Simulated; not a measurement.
Tm, configuration [Xe] 4f13 6s2. All-electron calculation, scalar-relativistic Kohn-Sham, PBEsol, spin-unpolarised, spherical densities, point nucleus. Program: a radial shooting solver on a logarithmic mesh with Libxc functionals.

Normalised radial functions P(r) = r R(r), r in bohr:

r              4s       5s       6s
0.002518   0.2520   0.1003   0.0272
0.00344    0.3058   0.1218   0.0330
0.0047     0.3598   0.1432   0.0388
0.006421   0.4041   0.1609   0.0436
0.008772   0.4223   0.1680   0.0455
0.01198    0.3901   0.1551   0.0420
0.01637    0.2787   0.1105   0.0299
0.02219    0.0735   0.0285   0.0077
0.03031   -0.2249  -0.0905  -0.0245
0.04141   -0.5305  -0.2117  -0.0574
0.05657   -0.6688  -0.2647  -0.0716
0.07729   -0.4335  -0.1666  -0.0449
0.1056     0.2090   0.0931   0.0255
0.1442     0.8724   0.3493   0.0947
0.1955     0.8649   0.3137   0.0839
0.2671    -0.1127  -0.1150  -0.0334
0.3649    -1.3261  -0.5368  -0.1450
0.4985    -1.6548  -0.3645  -0.0886
0.681     -1.0482   0.3681   0.1158
0.9303    -0.3666   0.9787   0.2480
1.271     -0.0668   0.9952   0.1392
1.723     -0.0059   0.6091  -0.1485
2.353     -0.0002   0.2269  -0.4360
3.215     0.0000   0.0491  -0.5602
4.392     0.0000   0.0055  -0.4839
6         0.0000   0.0002  -0.2816
8.197     0.0000   0.0000  -0.1068
11.2       0.0000   0.0000  -0.0242

4s: eigenvalue -442.38 eV, 3 radial nodes at r = 0.0241, 0.0967, 0.260 bohr, <r> = 0.498 bohr, 90 % of the charge inside 0.715 bohr. 5s: eigenvalue -53.425 eV, 4 radial nodes at r = 0.0241, 0.0957, 0.249, 0.590 bohr, <r> = 1.23 bohr, 90 % of the charge inside 1.78 bohr. 6s: eigenvalue -3.893 eV, 5 radial nodes at r = 0.0241, 0.0956, 0.248, 0.577, 1.49 bohr, <r> = 3.95 bohr, 90 % of the charge inside 5.89 bohr.

Run time: the run behind this took 0.36 s of wall time on one thread (processor not recorded).
